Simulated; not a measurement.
Two isomers of CH4OSSi: A = `SC1O[SiH2]1`, B = `O[SiH2]C=S`.

Gas-phase electronic energies from the program, PBE0-D4/def2-TZVP geometries. CCSD(T)/CBS is the MP2 limit (def2-TZVPP, def2-QZVPP) plus CCSD(T) − MP2 in def2-TZVPP, frozen cores. DFT in def2-TZVPP. B3LYP here is the variant with VWN-RPA as its local correlation; programs differ in this. One conformer a species, not always the lowest.

Problem. Which isomer does CCSD(T)/CBS put lower? Give the gap. (An estimate is asked.)

Solution. Computed: B, by 126.5 kJ/mol.

Problem. Give E(B) − E(A) in kJ/mol with B3LYP-D4, r2SCAN-D4, B2PLYP, B3LYP, PBE-D4, HF/def2-TZVPP, MP2/def2-TZVPP. (Best estimate.)

Solution. The program gave: B3LYP-D4 -122.9, r2SCAN-D4 -108.9, B2PLYP -124.6, B3LYP -122.3, PBE-D4 -101.6, HF/def2-TZVPP -142.1, MP2/def2-TZVPP -123.1. None reverses the order clearly.

Problem. Does the order hold for the free energy at 298.15 K (harmonic terms from PBE0-D4)? (Best estimate.)

Solution. The program gave: Yes: G(B) − G(A) = -126.3 kJ/mol, for one conformer each.

Largest T1 diagnostic: 0.015.

In def2-TZVPP, CCSD(T) changes the Hartree–Fock value by +15.2 kJ/mol (the triples alone add +0.2 kJ/mol) and MP2 changes it by +19.0 kJ/mol. From BLYP to BHLYP (50 % exact exchange), in def2-TZVPP and without D4, E(B) − E(A) moves by −6.9 kJ/mol.

Wall times of runs on species here (8 atoms): PBE0-D4/def2-TZVPP single point (2 runs), 2.5 to 3.6 s each; B3LYP-D4/def2-TZVPP single point (2 runs), 4.2 to 6 s each; PBE0-D4/def2-TZVP relaxation (2 runs), 25 to 33 s each; PBE0-D4/def2-TZVP vibrational analysis (2 runs), 1.7 to 2.2 min each. They ran on 2 threads of Arm Neoverse V1 or Arm Neoverse V2. The hosts were shared, so the times are rough. The program was a development build.
